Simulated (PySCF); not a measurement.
Isomers of C10H10, from PySCF 2.14.0, PBE0-D3(BJ)/def2-SVP geometry optimisation, gas phase. One conformer each, no zero-point energy, no frequencies.

Problem. Which is lowest in electronic energy at this level?
A. `CC#C[C@H]1[C@H]2C=C[C@@H]1C=C2`: A = 3357, B = 838.4, C = 823.1 MHz, dipole 0.37 D
B. `CC1=CCc2ccccc21` (3-methylindene): A = 2513, B = 1260, C = 848.0 MHz, dipole 0.64 D
C. `[CH:1]1=[C:2]([c:3]2[cH:4][cH:5][cH:6][cH:7][cH:8]2)[CH2:9][CH2:10]1` with C1–C2–C3–C4 0° (1-phenyl-1-cyclobutene): A = 3935, B = 821.3, C = 685.4 MHz, dipole 0.10 D
D. `c1cc(C#CC)ccc1C`: A = 5351, B = 582.7, C = 529.0 MHz, dipole 0.07 D
E. `[CH:1]#[C:2][CH2:3][C:4]1=[CH:5][C:6]2([CH:7]=[CH:8]1)[CH2:9][CH2:10]2` with C2–C3–C4–C5 126°: A = 3877, B = 708.1, C = 675.2 MHz, dipole 1.52 D
F. `CC#CC1=CC=CC12CC2`: A = 2460, B = 918.5, C = 708.3 MHz, dipole 1.32 D

Solution. B. That is 3-methylindene (`CC1=CCc2ccccc21`), 29.9 kcal/mol below the next.

| SMILES | mapped SMILES | E (Eh) | relative (kcal/mol) | relative (kJ/mol) | dipole (D) |
| --- | --- | --- | --- | --- | --- |
| CC1=CCc2ccccc21 | [CH3:1][C:2]1=[CH:3][CH2:4][c:5]2[cH:6][cH:7][cH:8][cH:9][c:10]21 | -386.36743 | 0.0 | 0.0 | 0.64 |
| C1=C(c2ccccc2)CC1 | [CH:1]1=[C:2]([c:3]2[cH:4][cH:5][cH:6][cH:7][cH:8]2)[CH2:9][CH2:10]1 | -386.31971 | 29.9 | 125.3 | 0.10 |
| CC#Cc1ccc(C)cc1 | [CH3:1][C:2]#[C:3][c:4]1[cH:5][cH:6][c:7]([CH3:8])[cH:9][cH:10]1 | -386.30866 | 36.9 | 154.3 | 0.07 |
| CC#CC1=CC=CC12CC2 | [CH3:1][C:2]#[C:3][C:4]1=[CH:5][CH:6]=[CH:7][C:8]12[CH2:9][CH2:10]2 | -386.24866 | 74.5 | 311.8 | 1.32 |
| C#CCC1=CC2(C=C1)CC2 | [CH:1]#[C:2][CH2:3][C:4]1=[CH:5][C:6]2([CH:7]=[CH:8]1)[CH2:9][CH2:10]2 | -386.22626 | 88.6 | 370.6 | 1.52 |
| CC#C[C@H]1[C@H]2C=C[C@@H]1C=C2 | [CH3:1][C:2]#[C:3][C@H:4]1[C@H:5]2[CH:6]=[CH:7][C@@H:8]1[CH:9]=[CH:10]2 | -386.22504 | 89.4 | 373.8 | 0.37 |

As drawn, the lowest has an aromatic ring, which the highest lacks; the highest has a C≡C bond, which the lowest lacks.

Time and hardware: 6 timed runs behind this (PBE0-D3(BJ)/def2-SVP geometry optimisation; inputs of 20 atoms) took 94 s to 2.5 min of wall time each (median 1.8 min), on one thread of Arm Neoverse V1 (where recorded). Some hosts were shared, so the times are rough.
